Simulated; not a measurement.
The numbers below are computed, except where a source is named.
Species: Cf XCVI. Configuration: [He] 2s1.

Code: a radial shooting solver on a logarithmic mesh with Libxc functionals. Model: scalar-relativistic Kohn-Sham, LB94 model potential, spin-polarised, spherical densities, finite nucleus; open shells are filled with parallel spins first (spin-orbit coupling, left out, can overturn this in heavy ions); Fermi nuclear charge, rms radius 5.84 fm (estimated from 0.836 A^(1/3) + 0.57 fm).

Energy parts (eV):
part                  energy
kinetic            481938.23
electron-nucleus  -828739.79
Hartree              5921.13
(The LB94 potential has no energy functional, so no total or exchange-correlation energy is given.)

Orbitals (lengths in bohr, moments of r in powers of bohr; r(90%) holds 90 % of the orbital's charge):
orbital  occ.  eigenvalue (eV)  <1/r>       <r^4>  r(90%)
1s up       1        -150437.6  138.6   1.352e-07  0.0230
1s down     1        -150413.7  138.5   1.356e-07  0.0230
2s up       1        -38559.43  33.99  0.00001554  0.0782
2s down     0        -38570.82  34.08  0.00001547  0.0781
2p up       0        -33789.86  27.41  0.00001407  0.0764
2p down     0        -33826.76  27.47  0.00001395  0.0762
3s up       0        -16372.84  13.91   0.0003849   0.173
3s down     0        -16363.39  13.90   0.0003854   0.174

The highest occupied level is 2s up at -38559 eV. The configuration is held as typed, so some empty levels lie below it. For comparison, the ionisation energy in NIST's Atomic Spectra Database is 38444 eV (theoretical). In exact Kohn-Sham theory the highest level is minus the ionisation energy, but local and semilocal functionals leave it too shallow, through self-interaction and a potential that decays too fast; potentials with the right tail come closer. The electron density at the nucleus is 1.036e+07 e/bohr^3 (large components only). Summed over all electrons, <r^2> = 0.003423 bohr^2, which gives a Langevin (diamagnetic) susceptibility term of -0.00271 x 10^-6 cm^3/mol. Spin moment in Bohr magnetons: 1. The density falls to 0.001 e/bohr^3 at r = 0.20 bohr. The spin density at the nucleus is 833097 e/bohr^3 (1s 6677, 2s 826420).

The calculation behind this needed 0.08 s of wall time on one thread (processor not recorded).
